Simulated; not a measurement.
```yaml
crystal:
  periodic: [false, false, false]
  atoms:
    - {symbol: Cl, position_ang: [-0.900409, -0.605453, -2.270970]}
    - {symbol: C, position_ang: [-0.543774, 0.328257, -0.798698]}
    - {symbol: Si, position_ang: [1.306738, 0.924565, -0.631386]}
    - {symbol: Si, position_ang: [-0.129729, -0.691260, 0.680110]}
    - {symbol: H, position_ang: [-1.287075, 1.107669, -0.661896]}
    - {symbol: H, position_ang: [0.919136, 1.722457, 0.616332]}
    - {symbol: H, position_ang: [-0.168117, -2.107662, 0.548807]}
    - {symbol: H, position_ang: [-0.168117, -2.157662, 0.498807]}
    - {symbol: H, position_ang: [-0.564698, -0.238423, 2.017307]}
basis:
  gaussian: {orbitals: cc-pVTZ, point_charges: [{charge: 1.00, position_ang: [5.994, -0.024, -0.644]}]}
hamiltonian: {xc: {name: r2SCAN}, dispersion: d4}
output: {forces: true}
```

```sh
$ dft run in.yaml --threads 2 --pin off --events-out ev --progress --plain --max-ram 4352MiB
```

It prints (some lines left out):

```
Functional definition: r2SCAN
  name "r2SCAN"
  cite "Furness, Kaplan, Ning, Perdew & Sun, J. Phys. Chem. Lett. 11, 8208 (2020) doi:10.1021/acs.jpclett.0c02405"
  cite "Furness, Kaplan, Ning, Perdew & Sun, J. Phys. Chem. Lett. 11, 9248 (2020) doi:10.1021/acs.jpclett.0c03077"
  parent r2scan
  parameter k0 = 0.174
  parameter k1 = 0.065
  parameter a1 = 4.9479
  exchange = r2scan_x(k0 = k0, k1 = k1, a1 = a1)
  correlation = r2scan_c
1285 factors; their error is unknown
mean field evaluation 1: about -29222.6917 eV, gradient 5.6e1 eV
mean field evaluation 2: about -29199.1004 eV, gradient 9.8e1 eV
mean field evaluation 4: about -29229.4152 eV, gradient 1.5e1 eV
mean field evaluation 8: about -29230.2346 eV, gradient 5.9e-1 eV
mean field evaluation 16: about -29230.1760 eV, gradient 2.7e-3 eV
mean field -29230.17595679 eV, -1074.1891534873 hartree, gradient 2.1e-5 eV, S^2 0.000000; 0 other end points of the search recorded, 0 dependent functions left out
the calculation of the forces begins
reference -29230.17596792 eV, -1074.1891538962 hartree; 28, 28 occupied and 174, 174 virtual orbitals, 1285 factors
Total energy: -29230.23644738 eV, -1074.1913764753 hartree
Atom 0 at    -0.900409    -0.605453    -2.270970 Å, force    -0.043326    -0.273710    -0.388446 eV/Å
Atom 1 at    -0.543774     0.328257    -0.798698 Å, force    -0.785510     0.160884    -0.388576 eV/Å
Atom 2 at     1.306738     0.924565    -0.631386 Å, force    -0.039288    -1.179704     0.671452 eV/Å
Atom 3 at    -0.129729    -0.691260     0.680110 Å, force     2.861096     6.342552     0.317117 eV/Å
Atom 4 at    -1.287075     1.107669    -0.661896 Å, force    -0.324302    -0.163847    -0.086889 eV/Å
Atom 5 at     0.919136     1.722457     0.616332 Å, force    -0.005524    -0.072039     0.160742 eV/Å
Atom 6 at    -0.168117    -2.107662     0.548807 Å, force    -0.066975  2011.513941  2014.302723 eV/Å
Atom 7 at    -0.168117    -2.157662     0.498807 Å, force    -0.838529 -2015.387179 -2014.694608 eV/Å
Atom 8 at    -0.564698    -0.238423     2.017307 Å, force    -0.549167    -0.994289     0.134473 eV/Å
Dipole moment:    -0.880097    -0.621590     0.591106 e Å
```

Question: Something in this input is off. What?

Answer: One atom was put on top of another. Self-consistency was reached. The result belongs to that input, not to the molecule as meant.
